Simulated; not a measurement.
Charge is removed step by step from the 6p level of Np+, starting from [Rn] 5f4 6d1 7s1. All-electron calculation, scalar-relativistic Kohn-Sham, PBE, spin-unpolarised, spherical densities, finite nucleus; Fermi nuclear charge, rms radius 5.7436 fm. Program: a radial shooting solver on a logarithmic mesh with Libxc functionals.

| removed (e) | E - E(0) (eV) | eigenvalue (eV) | E minus straight line (eV) |
|---|---|---|---|
| 0 | 0.000 | -30.176 | 0.000 |
| 0.25 | 7.842 | -32.656 | -0.962 |
| 0.5 | 16.314 | -35.213 | -1.294 |
| 0.75 | 25.434 | -37.838 | -0.979 |
| 1 | 35.216 | -40.521 | 0.000 |

Removing the whole electron costs 35.216 eV by Delta-SCF, against 30.176 eV from minus the eigenvalue at the starting occupation. Slater's transition state (half an electron removed) gives 35.213 eV. Integrating minus the eigenvalue over the occupation (Janak's theorem) gives 35.258 eV. In this scalar-relativistic scheme the density is built from large components alone, so the theorem holds only approximately. The mean slope of the eigenvalue, de/dn, is 10.3 eV per electron.

Time and hardware: 5 timed runs behind this took 0.24 to 0.25 s of wall time each (median 0.25 s), on one thread (processor not recorded).
